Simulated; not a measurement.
## Energy profile

The step: CH₃F₃Si ([CH3][Si]([F])([F])[F]) + SiHCl₃ ([Cl][SiH]([Cl])[Cl]) → CH₃Cl₃Si ([CH3][Si]([Cl])([Cl])[Cl]) + SiHF₃ ([F][SiH]([F])[F]); bonds formed: Si1–C7, H2–Si6; bonds broken: Si1–H2, Si6–C7 (atoms numbered as in the saddle structure below).

```csv
atom,x (Å),y (Å),z (Å)
Si1,-0.7542,0.4351,-1.2770
H2,-0.2828,-0.9754,-0.3730
Cl3,0.3003,-0.3496,-2.8414
Cl4,-2.6847,-0.1869,-1.0302
Cl5,-1.0258,2.3936,-1.8988
Si6,0.6134,-1.0101,1.0969
C7,0.3143,0.9213,0.4371
F8,1.4308,-0.5676,2.3928
F9,1.6906,-1.9002,0.3551
F10,-0.6023,-1.7789,1.7558
H11,-0.6705,0.6119,0.7989
H12,1.0619,0.5186,-0.2526
H13,0.6092,1.8882,0.8364
```

Electronic energies by CCSD(T) at an estimated basis limit (MP2 extrapolated from triple and quadruple zeta, plus CCSD(T) − MP2 in triple zeta), on PBE0-D4/def2-TZVP structures; CH₄Cl₃F₃Si₂, closed shell; no counterpoise correction. Program: an electronic-structure code. Basis: def2-TZVPP and def2-QZVPP. Cores are frozen in the correlated methods. Extrapolation: Hartree–Fock as exp(−7.88 √X), correlation as X^−2.97.

Q: Give the profile in eV, counted from the separated reactants. (Judge from chemistry; the value comes from the calculation.)

A: Computed:
| point | eV |
| --- | --- |
| separated: SiHCl₃ (linked as [Cl][SiH]([Cl])[Cl]; Si1, H2, Cl3, Cl4, Cl5; singlet) + CH₃F₃Si (linked as [CH3][Si]([F])([F])[F]; Si6, C7, F8, F9, F10, H11, H12, H13; singlet) | 0.000 |
| start structure | -0.110 |
| saddle | 3.536 |
| end structure | -0.138 |
| separated: CH₃Cl₃Si (linked as [CH3][Si]([Cl])([Cl])[Cl]; Si1, Cl3, Cl4, Cl5, C7, H11, H12, H13; singlet) + SiHF₃ (linked as [F][SiH]([F])[F]; H2, Si6, F8, F9, F10; singlet) | -0.010 |

The T1 diagnostic stays at or below 0.012.

Ligand swaps between two centres remove the fluorinated layer in thermal atomic layer etching, and scramble precursors in the gas phase.

For scale, one of the runs: CCSD(T)/def2-TZVPP, 390 basis functions, launched by `dft run in.yaml --threads 2 --pin off --events-out ev --progress --plain --max-ram 32768MiB --backend cuda --devices 0, --max-vram 18GiB`. The run took 26 s on 2 CPU threads of an AMD EPYC 7R13 and a share of one NVIDIA H100 (shared host), with 0.95 GiB of host memory at its peak.
